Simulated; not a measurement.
Geometry optimisation, UKS PBE0-D4/6-31G.

The input (input.yaml):

```yaml
crystal:
  periodic: [false, false, false]
  atoms:
    - { symbol: Si, position_ang: [0.149284, 0.86231, 1.580109] }
    - { symbol: C, position_ang: [-0.069121, -0.422084, -1.330858] }
    - { symbol: C, position_ang: [-0.933388, -1.414975, -0.554568] }
    - { symbol: C, position_ang: [1.573599, 1.559667, 0.934867] }
    - { symbol: H, position_ang: [0.645025, 0.108512, -0.711885] }
    - { symbol: H, position_ang: [-0.008903, -0.436337, 2.282177] }
    - { symbol: Cl, position_ang: [-1.764335, 1.825432, 1.343065] }
    - { symbol: H, position_ang: [0.500051, -0.944943, -2.115838] }
    - { symbol: H, position_ang: [-0.697693, 0.331216, -1.833166] }
    - { symbol: H, position_ang: [-1.585401, -0.917932, 0.179348] }
    - { symbol: H, position_ang: [-0.321228, -2.158429, -0.019135] }
    - { symbol: H, position_ang: [-1.592319, -1.965194, -1.236865] }
    - { symbol: H, position_ang: [2.526246, 1.057652, 1.061279] }
    - { symbol: H, position_ang: [1.578186, 2.515105, 0.421369] }
magnetization:
  spin_polarized: true
basis:
  gaussian: { orbitals: "6-31G" }
hamiltonian:
  xc: pbe0
  dispersion: d4
relax:
  f_tol: 0.03
  max_steps: 50
```

Run as:

```bash
$ dft run input.yaml --threads 2 --pin off --max-ram 3072MiB --backend cpu --events-out ev --progress --plain --runs-dir out
```

Q: Where does it end, and by what steps?

A: The run converged. The force dipped under the threshold on the way, but the program's further checks kept it going. Limits of this set-up: no polarisation functions. After 13 steps the energy has fallen by 0.269 eV; H9 moved furthest, 0.79 Å.

```json
{"step": "0", "energy less start (eV)": "0.0000", "largest force component (eV/Å)": "0.911", "accepted": "yes"}
{"step": "1", "energy less start (eV)": "-0.1179", "largest force component (eV/Å)": "0.850", "accepted": "yes"}
{"step": "2", "energy less start (eV)": "-0.2223", "largest force component (eV/Å)": "0.434", "accepted": "yes"}
{"step": "3", "energy less start (eV)": "-0.2372", "largest force component (eV/Å)": "0.582", "accepted": "yes"}
{"step": "4", "energy less start (eV)": "-0.2463", "largest force component (eV/Å)": "0.596", "accepted": "yes"}
{"step": "5", "energy less start (eV)": "-0.2599", "largest force component (eV/Å)": "0.090", "accepted": "yes"}
{"step": "6", "energy less start (eV)": "-0.2623", "largest force component (eV/Å)": "0.145", "accepted": "yes"}
{"step": "7", "energy less start (eV)": "-0.2662", "largest force component (eV/Å)": "0.078", "accepted": "yes"}
{"step": "8", "energy less start (eV)": "-0.2682", "largest force component (eV/Å)": "0.050", "accepted": "yes"}
{"step": "9", "energy less start (eV)": "-0.2686", "largest force component (eV/Å)": "0.022", "accepted": "yes"}
{"step": "10", "energy less start (eV)": "-0.2689", "largest force component (eV/Å)": "0.021", "accepted": "yes"}
{"step": "11", "energy less start (eV)": "-0.2687", "largest force component (eV/Å)": "0.051", "accepted": "no"}
{"step": "12", "energy less start (eV)": "-0.2693", "largest force component (eV/Å)": "0.013", "accepted": "yes"}
{"step": "13", "energy less start (eV)": "-0.2695", "largest force component (eV/Å)": "0.026", "accepted": "yes"}
```

```xyz
14
Properties=species:S:1:pos:R:3
Si 0.266 0.966 1.942
C -0.212 -0.608 -1.752
C -0.969 -1.395 -0.684
C 1.684 1.668 1.277
H 0.413 0.172 -1.302
H 0.135 -0.259 2.773
Cl -1.669 1.861 1.618
H 0.444 -1.263 -2.338
H -0.905 -0.120 -2.448
H -1.645 -0.746 -0.115
H -0.279 -1.872 0.024
H -1.578 -2.189 -1.130
H 2.652 1.209 1.452
H 1.663 2.574 0.682
```

Whether the end is a true minimum wasn't checked by a vibrational analysis.

Run time: 32 s on 2 threads of Intel(R) Xeon(R) 6975P-C (Granite Rapids) (shared host), peak memory 0.28 GiB.
